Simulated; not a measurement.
Consider the ligand exchange at the Hf–Se bond: `C[Se][Hf]([Cl])([Cl])[Cl]` + NH₃ → `[NH2][Hf]([Cl])([Cl])[Cl]` + `C[SeH]`.

Computed with an electronic-structure code on PBE0-D4/def2-TZVP structures; ΔE is electronic, products minus reactants. CCSD(T)/CBS is the MP2 limit (def2-TZVPP, def2-QZVPP) plus CCSD(T) − MP2 in def2-TZVPP, frozen cores. This one scheme is used for every species. DFT in def2-TZVPP. Elements past krypton have def2 core potentials. For Hf, Se outer-core shells are correlated without core-valence functions, which leaves a few kJ/mol of doubt a bond. Scalar relativity is left out up to krypton. One conformer a species, not always the lowest.

CCSD(T)/CBS gives +7.2 kcal/mol.

Another level gave +6.1 kcal/mol. Which?
A. BLYP/def2-TZVPP
B. r2SCANh-D4/def2-TZVPP
C. BLYP-D4/def2-TZVPP
D. HF/def2-TZVPP

B. r2SCANh-D4 6.1, HF/def2-TZVPP 0.5, BLYP 2.1, BLYP-D4 4.9 kcal/mol.

Largest T1 diagnostic among the species: 0.014.

The D4 term adds +2.4 kcal/mol with B3LYP and +1.4 kcal/mol with PBE0; it sums over pairs of atoms, weighted by their polarisabilities, and B3LYP, whose exchange is more repulsive, gets the larger term. In def2-TZVPP, CCSD(T) changes the Hartree–Fock value by +6.1 kcal/mol (the triples alone add +1.6 kcal/mol) and MP2 changes it by +8.6 kcal/mol.

B3LYP here is the variant with VWN-RPA as its local correlation; programs differ in this.

CCSD(T)/CBS has its own doubt, a few kJ/mol and more with outer-core shells, so smaller differences from it don't rank the levels.

Wall times of runs on species here (4 to 9 atoms): BLYP-D4/def2-TZVPP single point (4 runs), 0.46 to 38 s each on 2 to 4 threads; CCSD(T)/def2-TZVPP single point (4 runs), 1.6 s to 3.5 min each on 2 to 4 threads, plus one NVIDIA H100 GPU for one of the runs. They ran on AMD EPYC 7R13 or Arm Neoverse V1 (where recorded). Some hosts and some GPUs were shared, so the times are rough. The program was a development build.
